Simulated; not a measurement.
Exchange-correlation energy per electron (eV) across the periodic table, neutral atoms in their NIST ground configurations, period by period with the f blocks last; some elements are not shown. All-electron calculation, scalar-relativistic Kohn-Sham, PBE, spin-polarised, spherical densities, finite nucleus; open shells are filled with parallel spins first (spin-orbit coupling, left out, can overturn this in heavy ions); Fermi nuclear charge, rms radius of each element as measured or else 0.836 A^(1/3) + 0.57 fm. Program: a radial shooting solver on a logarithmic mesh with Libxc functionals.

He -14.23
Li -16.35  Be -18.50  B -20.75  C -23.30  N -26.10  O -28.38  F -30.94  Ne -33.72
Mg -37.05  Al -38.60  Si -40.21  P -41.87  S -43.38  Cl -44.95  Ar -46.58
K -47.78  Ca -48.95  Sc -50.38  Ti -51.90  V -53.47  Cr -55.40  Mn -56.79  Fe -58.31  Co -59.87  Ni -61.49  Cu -63.38  Zn -64.86  Ga -66.25  Ge -67.63  As -69.01  Se -70.30  Br -71.60  Kr -72.92
Rb -74.04  Sr -75.13  Zr -77.50  Nb -78.85  Mo -80.12  Tc -81.25  Ru -82.53  Rh -83.78  Pd -85.13  Ag -86.32  Cd -87.47  In -88.58  Sn -89.68  Sb -90.79  Te -91.86  I -92.94  Xe -94.02
Cs -94.99  Ba -95.95  Lu -115.0  Hf -116.2  Ta -117.5  W -118.7  Re -119.9  Os -121.1  Ir -122.3  Pt -123.5  Au -124.8  Hg -125.9  Tl -127.1  Pb -128.2  Bi -129.3  Po -130.5  At -131.6  Rn -132.7
Fr -133.8  Ra -134.9  Lr -153.7  Rf -155.1  Db -156.4  Sg -157.7  Bh -159.0  Hs -160.4
La -96.95  Ce -98.15  Pr -99.54  Nd -100.8  Pm -102.1  Sm -103.4  Eu -104.7  Gd -105.8  Tb -107.2  Dy -108.5  Ho -109.8  Er -111.1  Tm -112.4  Yb -113.8
Ac -135.9  Th -137.0  Pa -138.3  U -139.5  Np -140.7  Pu -142.1  Am -143.4  Cm -144.6  Bk -145.9  Cf -147.2  Es -148.5  Fm -149.8  Md -151.1  No -152.5

Cost: 105 timed runs behind this took 0.05 to 2.7 s of wall time each (median 0.24 s), on one thread (processor not recorded).
